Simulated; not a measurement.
`[CH3][Zn][CH2][AlH2]` + HCl → `[CH3][Zn][CH2]Cl` + `[AlH3]`  (substitution at a C–Al bond)

Calculated with an electronic-structure code (gas phase, PBE0-D4/def2-TZVP geometries, no zero-point term in ΔE). CCSD(T)/CBS adds triple-zeta CCSD(T) − MP2 to the extrapolated MP2 energy (def2 sets, frozen cores). This one scheme is used for every species. Functionals use def2-TZVPP. B3LYP here is the variant with VWN-RPA as its local correlation; programs differ in this. Scalar relativity is left out up to krypton. Each species was taken in one conformer, which may not be the lowest.

`[CH3][Zn][CH2][AlH2]`:

```xyz
11

C    -0.458   -0.033    2.506
Zn   -0.372    0.277    0.591
C    -0.298    0.601   -1.328
Al    0.947   -0.554   -2.225
H    -1.458   -0.355    2.805
H    -0.219    0.878    3.060
H     0.251   -0.807    2.810
H    -0.029    1.659   -1.425
H    -1.327    0.457   -1.678
H     2.478   -0.139   -2.363
H     0.486   -1.984   -2.753
```

HCl:

Cartesian coordinates in Å:
```
Cl 0.214 -0.549 0.249
H -0.214 0.549 -0.249
```

`[CH3][Zn][CH2]Cl`:

```xyz
9

C    -1.462   -1.194   -0.568
Zn   -0.071    0.066   -0.097
C     1.363    1.289    0.431
Cl    2.305    0.431    1.710
H    -1.396   -2.093    0.050
H    -2.452   -0.755   -0.424
H    -1.376   -1.497   -1.615
H     1.021    2.224    0.875
H     2.069    1.530   -0.363
```

`[AlH3]`:

```xyz
4

Al    0.000    0.000    0.000
H     1.160    0.247    1.053
H     0.104    0.622   -1.455
H    -1.264   -0.869    0.402
```

CCSD(T)/CBS gives +1.03 eV.

(1) Another level gave +1.00 eV. Which?
A. B3LYP/def2-TZVPP
B. B2PLYP/def2-TZVPP
C. HF/def2-TZVPP
D. r2SCAN/def2-TZVPP

Largest T1 diagnostic among the species: 0.013.

## Answers

(1) B. B2PLYP 1.00, B3LYP 0.95, HF/def2-TZVPP 0.85, r2SCAN 1.05 eV.

In def2-TZVPP, CCSD(T) changes the Hartree–Fock value by +0.20 eV (the triples alone add +0.02 eV) and MP2 by +0.26 eV.

Wall-clock times of runs on species here (2 to 11 atoms): CCSD(T)/def2-TZVPP single point (2 runs), 0.25 to 0.85 s each on 2 threads; PBE0-D4/def2-TZVPP single point (4 runs), 0.2 to 6 s each on 2 to 4 threads; PBE0-D4/def2-TZVP vibrational analysis (3 runs), 1.5 to 40 s each on 2 threads, plus one NVIDIA H100 GPU for one of the runs; PBE0-D4/def2-TZVP relaxation (4 runs), 0.65 to 33 s each on 2 to 4 threads, plus one NVIDIA H100 GPU for one of the runs. They ran on AMD EPYC 7R13 or Arm Neoverse N1 (where recorded). Some hosts and some GPUs were shared, so the times are rough. The program was a development build.
